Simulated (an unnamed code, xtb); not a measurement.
Bond length: GFN2-xTB against PBE0 for 8 species with C–H bonds (Å; each level at its own relaxed geometries; xtb for GFN2-xTB; the unnamed code for the rest; where no basis is named, def2-TZVP; DFT functionals carry a dispersion term only where D3 is named).

```json
[
 {"species": "C2H9NSi (SMILES CN(C)[SiH3]), singlet", "quantity": "mean C–H bond", "GFN2-xTB": "1.093"},
 {"species": "C2H7NSi (SMILES [H]/N=C\\[SiH2]C), singlet", "quantity": "mean C–H bond", "GFN2-xTB": "1.088"},
 {"species": "CH6GaN, [CH3][GaH][NH2] (Cs), singlet", "quantity": "mean C–H bond", "GFN2-xTB": "1.093"},
 {"species": "[C4H11Ge]+ (SMILES C[C+](C)C[GeH3]), singlet", "quantity": "mean C–H bond", "GFN2-xTB": "1.090"},
 {"species": "C3H9Ga (SMILES C[CH](C)[GaH2]), singlet", "quantity": "mean C–H bond", "GFN2-xTB": "1.093"},
 {"species": "C2H6GaN (SMILES C=[C](N)[GaH2]), singlet", "quantity": "mean C–H bond", "GFN2-xTB": "1.081"},
 {"species": "C2H6Si (SMILES C=C[SiH3]), singlet", "quantity": "mean C–H bond", "GFN2-xTB": "1.081"},
 {"species": "C3H10Ge (SMILES C[CH](C)[GeH3]), singlet", "quantity": "mean C–H bond", "GFN2-xTB": "1.090"}
]
```

### Question
Predict the sign and size of the difference between GFN2-xTB and PBE0 for these rows.

### Answer
Over these rows GFN2-xTB lies above PBE0 in 1 and below it in 7. Mean signed difference -0.004 Å (median -0.004), mean absolute 0.004 Å. Range: -0.006 (C2H7NSi (SMILES [H]/N=C\[SiH2]C), singlet) to +0.001 (CH6GaN, [CH3][GaH][NH2] (Cs), singlet); nearest: CH6GaN, [CH3][GaH][NH2] (Cs), singlet.

```csv
species,quantity,GFN2-xTB,PBE,PBE0,GFN2-xTB − PBE0
"C2H9NSi (SMILES CN(C)[SiH3]), singlet",mean C–H bond,1.093,1.105,1.097,-0.004
"C2H7NSi (SMILES [H]/N=C\[SiH2]C), singlet",mean C–H bond,1.088,1.101,1.094,-0.006
"CH6GaN, [CH3][GaH][NH2] (Cs), singlet",mean C–H bond,1.093,1.099,1.092,+0.001
"[C4H11Ge]+ (SMILES C[C+](C)C[GeH3]), singlet",mean C–H bond,1.090,1.100,1.092,-0.002
"C3H9Ga (SMILES C[CH](C)[GaH2]), singlet",mean C–H bond,1.093,1.103,1.096,-0.002
"C2H6GaN (SMILES C=[C](N)[GaH2]), singlet",mean C–H bond,1.081,1.093,1.086,-0.004
"C2H6Si (SMILES C=C[SiH3]), singlet",mean C–H bond,1.081,1.095,1.088,-0.006
"C3H10Ge (SMILES C[CH](C)[GeH3]), singlet",mean C–H bond,1.090,1.102,1.095,-0.004
```

PBE0 is itself an approximate functional, so these are differences between two approximations. How the rows were picked: each rests on the lowest structure that PBE0 found for a species, here main-group singlets alone whose bonds of this kind lie within 0.06 Å of each other, and only if it has the bonds drawn (isomer and cluster sets apart). 102 such values of this class stand on points that pass the checks (modes over 15 cm⁻¹, clear bonding, no singlet with degenerate open orbitals and, where defined, T1 under 0.022 for singlets or 0.03 for open shells and <S²> within 0.1 of the pure value); species with a large T1 in CCSD(T) are not taken. For 73 of them GFN2-xTB reaches like points (same bonds, angles within 12°, torsions within 30°, angle sums at three-coordinate atoms within 8°) that pass too; the other 29 are left out, so the spread may be understated. These 8, one a species, are a random draw from those not tabulated elsewhere. Differences are taken before rounding.

C3H9Ga (SMILES C[CH](C)[GaH2]), singlet, C2H6GaN (SMILES C=[C](N)[GaH2]), singlet, C3H10Ge (SMILES C[CH](C)[GeH3]), singlet: The multiplicity was held at 1; other spin states were not compared, and one may lie lower.
